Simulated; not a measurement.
Ca2+, configuration [He] 2s2 2p5 3s2 3p6 3d1 (not the ground configuration).

All-electron calculation, scalar-relativistic Kohn-Sham, BP86, spin-polarised, spherical densities, finite nucleus; open shells are filled with parallel spins first; Fermi nuclear charge, rms radius 3.4776 fm. Program: a radial shooting solver on a logarithmic mesh with Libxc functionals.

Energy parts (eV):
part                      energy
total                 -18154.157
kinetic                18280.371
electron-nucleus      -42596.297
Hartree                 7104.650
exchange-correlation    -942.881

Orbitals (lengths in bohr, moments of r in powers of bohr):
1s up: occ. 1; eigenvalue (eV) -4021.164; <r> 0.07680
1s down: occ. 1; eigenvalue (eV) -4018.477; <r> 0.07676
2s up: occ. 1; eigenvalue (eV) -462.6157; <r> 0.3576
2s down: occ. 1; eigenvalue (eV) -457.5816; <r> 0.3584
2p up: occ. 3; eigenvalue (eV) -386.7387; <r> 0.3190
2p down: occ. 2; eigenvalue (eV) -381.0587; <r> 0.3201
3s up: occ. 1; eigenvalue (eV) -68.2208; <r> 1.103
3s down: occ. 1; eigenvalue (eV) -66.9048; <r> 1.107
3p up: occ. 3; eigenvalue (eV) -48.5578; <r> 1.182
3p down: occ. 3; eigenvalue (eV) -47.2504; <r> 1.189
3d up: occ. 1; eigenvalue (eV) -19.3752; <r> 1.484
3d down: occ. 0; eigenvalue (eV) -18.2488; <r> 1.517
4s up: occ. 0; eigenvalue (eV) -15.3169; <r> 3.108
4p up: occ. 0; eigenvalue (eV) -11.3543; <r> 3.676

The highest occupied level is 3d up at -19.375 eV. Spin moment in Bohr magnetons: 2.

The run behind this took 0.16 s of wall time on one thread (processor not recorded).
